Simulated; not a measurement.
A set of 12 reactions (redistribution), with CCSD(T)/CBS values in kJ/mol:

```json
{"reaction": "`C[O][Ge][O]C` + `[F][Mg][SH]` → `C[O][Ge][F]` + `C[O][Mg][SH]`", "ΔE": "24.9"}
{"reaction": "`[NH2][Ga]([Cl])[Br]` + `N[SiH](O)CCl` → `[NH2][Ga]([Cl])[Cl]` + `N[SiH](O)CBr`", "ΔE": "4.3"}
{"reaction": "`[NH2][Mo]([NH2])(=[O])=[S]` + `[CH3][GeH]([OH])[Cl]` → `[NH2][Mo](=[O])([OH])=[S]` + `[CH3][GeH]([NH2])[Cl]`", "ΔE": "-8.2"}
{"reaction": "`C#C[SiH]([SiH3])Cl` + `B[O][GeH2][CH3]` → `B[SiH]([SiH3])Cl` + `C#C[O][GeH2][CH3]`", "ΔE": "276.8"}
{"reaction": "`ClBC1CO1` + `BC(C)=C=C` → `C=C=C(C)BCl` + `BC1CO1`", "ΔE": "-6.5"}
{"reaction": "`F[C@@H]1[O][Ge@H]1[SiH3]` + `CO[SiH](F)[SiH3]` → `F[SiH]([SiH3])O[SiH3]` + `[CH3][Ge@H]1[O][C@@H]1F`", "ΔE": "-170.8"}
{"reaction": "`[SiH3][SiH2]CS` + `C[CH2][GaH][NH2]` → `CC[SiH2]CS` + `[NH2][GaH][SiH3]`", "ΔE": "-29.5"}
{"reaction": "`NB(N)F` + `[NH2][Ta]([F])(=[S])[Cl]` → `NB(F)Cl` + `[NH2][Ta]([NH2])([F])=[S]`", "ΔE": "76.0"}
{"reaction": "`[MgH2]` + `[SH][SnH2][Cl]` → `[MgH][SH]` + `[Cl][SnH3]`", "ΔE": "-70.6"}
{"reaction": "`C[SiH2]B(C)C` + `[SiH3]C[AsH2]` → `C[SiH2]C[AsH2]` + `CB(C)[SiH3]`", "ΔE": "-2.6"}
{"reaction": "`OC[CH2][GeH3]` + `C[Te]BF` → `C[Te][GeH3]` + `OCCBF`", "ΔE": "-30.7"}
{"reaction": "`C[SiH2][SiH2]F` + `C[SiH](Cl)[GeH3]` → `C[SiH2][SiH](C)Cl` + `F[SiH2][GeH3]`", "ΔE": "-1.0"}
```

Calculated with an electronic-structure code (gas phase, PBE0-D4/def2-TZVP geometries, no zero-point term in ΔE). CCSD(T)/CBS is the MP2 limit (def2-TZVPP, def2-QZVPP) plus CCSD(T) − MP2 in def2-TZVPP, frozen cores. Functionals use def2-TZVPP. B3LYP here is the variant with VWN-RPA as its local correlation; programs differ in this. Elements past krypton have def2 core potentials. For As, Br, Ga, Ge, Mg, Mo, Sn, Ta, Te outer-core shells are correlated without core-valence functions, which leaves a few kJ/mol of doubt a bond. Scalar relativity is left out up to krypton. Each species was taken in one conformer, which may not be the lowest.

Question: Give the mean, mean absolute and largest difference (level minus CCSD(T)/CBS, kJ/mol) for: r2SCAN-D4, B3LYP-D4, ωB97X-V, ωB97M-V, B2PLYP, PBE, r2SCAN, B3LYP, HF/def2-TZVPP, MP2/def2-TZVPP, HF/def2-QZVPP, SCS-MP2/def2-QZVPP, HF/CBS(def2), CCSD/CBS(def2). (Best estimate.)

Answer: Computed: 
```
             level  mean  mean absolute  largest
         r2SCAN-D4  -1.7            3.7    -17.8
          B3LYP-D4  -1.0            3.8    -13.7
           ωB97X-V  -2.3            3.9    -16.8
           ωB97M-V  -2.1            3.0     -8.7
            B2PLYP  -0.6            2.0      4.0
               PBE  -0.4            6.5    -33.2
            r2SCAN  -1.7            3.8    -17.9
             B3LYP  -1.3            4.3    -14.2
     HF/def2-TZVPP  -3.9            5.9    -20.9
    MP2/def2-TZVPP   0.5            3.4      9.7
     HF/def2-QZVPP  -3.9            6.0    -21.1
SCS-MP2/def2-QZVPP   0.2            2.4      9.9
      HF/CBS(def2)  -3.9            6.1    -21.1
    CCSD/CBS(def2)  -1.0            1.1     -3.8
```

The largest T1 diagnostic in the set is 0.025, for `[NH2][Mo](=[O])([OH])=[S]` (customary mark 0.02).

CCSD(T)/CBS is a level of theory with its own doubt, and the functionals carry their triple-zeta basis error, so these figures describe this set and don't rank the functionals.

Wall-clock times of runs on species here (3 to 16 atoms): PBE0-D4/def2-TZVPP single point (48 runs), 0.41 to 6 s each on 2 to 4 threads, plus one NVIDIA H100 GPU for 2 of the runs; r2SCAN-D4/def2-TZVPP single point (48 runs), 0.76 to 8.5 s each on 2 to 4 threads, plus one NVIDIA H100 GPU for 2 of the runs; B97M-V/def2-TZVPP single point (34 runs), 1.1 to 16 s each on 2 to 4 threads; MP2/def2-QZVPP single point (45 runs), 3.1 to 45 s each on 2 to 4 threads, plus one NVIDIA H100 GPU for 3 of the runs; PBE0-D4/def2-TZVP relaxation (48 runs), 1.1 s to 1.7 min each on 2 to 4 threads, plus one NVIDIA H100 GPU for 3 of the runs; CCSD(T)/def2-TZVPP single point (48 runs), 0.85 s to 16 min each on 2 to 4 threads, plus one NVIDIA H100 GPU for 3 of the runs. They ran on various AMD EPYC, Arm Neoverse and Intel Xeon processors (where recorded). Some hosts and some GPUs were shared, so the times are rough. The program was a development build.
